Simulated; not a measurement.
All-electron atom: C+ in [He] 2s2 2p1 (the NIST ground configuration).

Calculated with a radial shooting solver on a logarithmic mesh with Libxc functionals: non-relativistic Kohn-Sham, PBEsol, spin-unpolarised, spherical densities, point nucleus.

Energy parts (hartree):
part                     energy
total                 -37.18032
kinetic                37.05120
electron-nucleus      -84.58994
Hartree                14.93600
exchange-correlation   -4.57758

Orbitals (lengths in bohr, moments of r in powers of bohr):
| orbital | occ. | eigenvalue (hartree) | <1/r> |
|---|---|---|---|
| 1s | 2 | -10.54343 | 5.630 |
| 2s | 2 | -0.94101 | 0.9818 |
| 2p | 1 | -0.62144 | 0.8749 |

The highest occupied level is 2p at -16.910 eV. Summed over all electrons, <r^2> = 8.168 bohr^2, which gives a Langevin (diamagnetic) susceptibility term of -6.47 x 10^-6 cm^3/mol.

The run behind this took 0.04 s of wall time on one thread (processor not recorded).
